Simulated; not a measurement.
All-electron atom: the protactinium ion Pa5+ in [Rn]. All-electron calculation, Dirac Kohn-Sham, relativistic LDA (MacDonald-Vosko exchange, VWN5 correlation), spin-unpolarised, spherical densities, finite nucleus; Fermi nuclear charge, rms radius 5.6995 fm. Program: a radial shooting solver on a logarithmic mesh with Libxc functionals.

Normalised radial functions P(r) = r R(r) (large component), r in bohr:

```
   r/bohr * 5p1/2, o 5d5/2, + 6p1/2 (the largest magnitude, 1.39, reaches the edge; | marks zero, & curves that meet)
0.0007396                             &
0.0009865                             &
 0.001326                             &*
 0.001769                             &*
 0.002378                             &*
 0.003172                             o&
 0.004265                             o+*
 0.005688                             o+ *
 0.007648                             o + *
   0.0102                             o +  *
  0.01371                             o  +  *
  0.01829                             |o +   *
  0.02459                             | o +   *
  0.03306                             |  &   *
   0.0441                             | + *o
  0.05929                           *+|      o
  0.07908                    *    +   |        o
   0.1063                  *     +    |       o
   0.1418                        *  + |   o
   0.1906                        o    |   +   *
   0.2543                o            |      +        *
   0.3419                  o          | +    *
    0.456                *     +      | o
    0.613  *                +         |                o
   0.8176     *                      +|                       o
    1.099                 *           |            +     o
    1.478                          *  |        o         +
    1.971                            *|  o          +
     2.65                             &     +
    3.535                             &+
    4.752                             &
```

5p1/2: eigenvalue -288.61 eV, 3 radial nodes at r = 0.0537, 0.160, 0.383 bohr, <r> = 0.711 bohr, 90 % of the charge inside 1.01 bohr. 5d5/2: eigenvalue -144.20 eV, 2 radial nodes at r = 0.161, 0.441 bohr, <r> = 0.911 bohr, 90 % of the charge inside 1.32 bohr. 6p1/2: eigenvalue -77.406 eV, 4 radial nodes at r = 0.0536, 0.158, 0.368, 0.835 bohr, <r> = 1.59 bohr, 90 % of the charge inside 2.25 bohr.

The calculation behind this took 0.15 s on one thread (processor not recorded).
